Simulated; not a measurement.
A set of 12 reactions (redistribution), with CCSD(T)/CBS values in kJ/mol:

```
                                                                               reaction      ΔE
                              `C[SiH](F)PN` + `FCS[SiH3]` → `NPS[SiH3]` + `C[SiH](F)CF`   -54.5
`[F][Sn]([F])([F])[GeH3]` + `C[O][AlH][F]` → `C[O][Sn]([F])([F])[GeH3]` + `[F][AlH][F]`   -24.6
              `N[SiH]([SiH3])CCl` + `C[S][AlH2]` → `CS[SiH](N)[SiH3]` + `[AlH2][CH2]Cl`    52.4
    `FC([SiH3])[SeH]` + `[CH3][Al]([CH3])[F]` → `[CH3][Al]([CH3])[SeH]` + `FC(F)[SiH3]`    94.8
          `[BH2][SnH]([Cl])[O]C` + `FCC[SiH2]Cl` → `BCC[SiH2]Cl` + `C[O][SnH]([F])[Cl]`  -143.4
                                                    `CNBB(O)S` + `BN` → `OBS` + `BNBNC`   -76.1
              `COB(N)[SiH3]` + `C[SiH](C)[GeH3]` → `N[B]([SiH3])[GeH3]` + `CO[SiH](C)C`    25.4
                          `B[SiH2]C=N` + `BC(F)[SiH2]F` → `B[SiH2]C(B)F` + `N=C[SiH2]F`    -3.0
              `B[CH2][SnH3]` + `O[SiH2][CH2][SnH3]` → `[SnH3][CH2][SnH3]` + `BC[SiH2]O`    23.1
             `O[CH]([SiH3])[SnH3]` + `NCO[SiH3]` → `N[CH2][SnH3]` + `OC([SiH3])O[SiH3]`     8.7
            `CB(F)O[SiH3]` + `F[C@H]1B[C@@H]1Cl` → `FB(F)O[SiH3]` + `C[C@@H]1B[C@H]1Cl`  -204.7
                  `B[SiH](B)O` + `CO[CH2][AlH][OH]` → `B[SiH](O)OC` + `B[CH2][AlH][OH]`  -280.0
```

Program: an electronic-structure code. Geometries: PBE0-D4/def2-TZVP. ΔE: electronic, gas phase. CCSD(T)/CBS adds triple-zeta CCSD(T) − MP2 to the extrapolated MP2 energy (def2 sets, frozen cores). This one scheme is used for every species. Functionals use def2-TZVPP. B3LYP here is the variant with VWN-RPA as its local correlation; programs differ in this. Elements past krypton have def2 core potentials. For Ge, Se, Sn outer-core shells are correlated without core-valence functions, which leaves a few kJ/mol of doubt a bond. Scalar relativity is left out up to krypton. One conformer a species, not always the lowest. Close contacts that the SMILES don't draw, and that count in the energies: F···B 1.87 Å in `B[SiH2]C(B)F`.

Question: Give the mean, mean absolute and largest difference (level minus CCSD(T)/CBS, kJ/mol) for: PBE-D4, r2SCAN-D4, ωB97M-V, B2PLYP, r2SCAN, B3LYP, HF/def2-TZVPP, MP2/def2-TZVPP, SCS-MP2/def2-TZVPP, CCSD/def2-TZVPP, CCSD(T)/def2-TZVPP, HF/def2-QZVPP, MP2/def2-QZVPP, CCSD/CBS(def2). (Estimate.)

Answer: the program gave:
```csv
level,mean,mean absolute,largest
PBE-D4,5.5,9.9,25.5
r2SCAN-D4,1.6,4.6,-9.7
ωB97M-V,0.2,4.0,9.1
B2PLYP,0.7,2.6,7.3
r2SCAN,1.7,4.6,10.3
B3LYP,3.3,5.5,12.7
HF/def2-TZVPP,0.3,11.7,42.8
MP2/def2-TZVPP,-2.8,3.8,-14.3
SCS-MP2/def2-TZVPP,-1.3,3.1,-7.7
CCSD/def2-TZVPP,0.8,3.4,10.7
CCSD(T)/def2-TZVPP,0.6,2.4,8.8
HF/def2-QZVPP,-0.1,11.4,43.4
MP2/def2-QZVPP,-3.3,4.8,-16.1
CCSD/CBS(def2),0.2,1.7,8.0
```

The largest T1 diagnostic in the set is 0.014, for `B[SiH2]C(B)F` (customary mark 0.02).

CCSD(T)/CBS is a level of theory with its own doubt, and the functionals carry their triple-zeta basis error, so these figures describe this set and don't rank the functionals.

Wall times of runs on species here (4 to 15 atoms): PBE-D4/def2-TZVPP single point (48 runs), 0.7 to 8 s each on 2 to 4 threads, plus one NVIDIA H100 GPU for 3 of the runs; r2SCAN-D4/def2-TZVPP single point (48 runs), 1.1 to 11 s each on 2 to 4 threads, plus one NVIDIA H100 GPU for 3 of the runs; wB97M-V/def2-TZVPP single point (48 runs), 2.2 to 27 s each on 2 to 4 threads, plus one NVIDIA H100 GPU for 3 of the runs; CCSD(T)/def2-QZVPP single point (2 runs), 11 to 18 s each on 2 threads, plus one NVIDIA H100 GPU for one of the runs; PBE0-D4/def2-TZVP relaxation (48 runs), 3.3 s to 6.3 min each on 2 to 4 threads, plus one NVIDIA H100 GPU for 3 of the runs; PBE0-D4/def2-TZVP vibrational analysis (32 runs), 9 s to 8.7 min each on 2 to 4 threads, plus one NVIDIA H100 GPU for one of the runs. They ran on various AMD EPYC, Arm Neoverse and Intel Xeon processors (where recorded). Some hosts and some GPUs were shared with other jobs. The program was a development build.
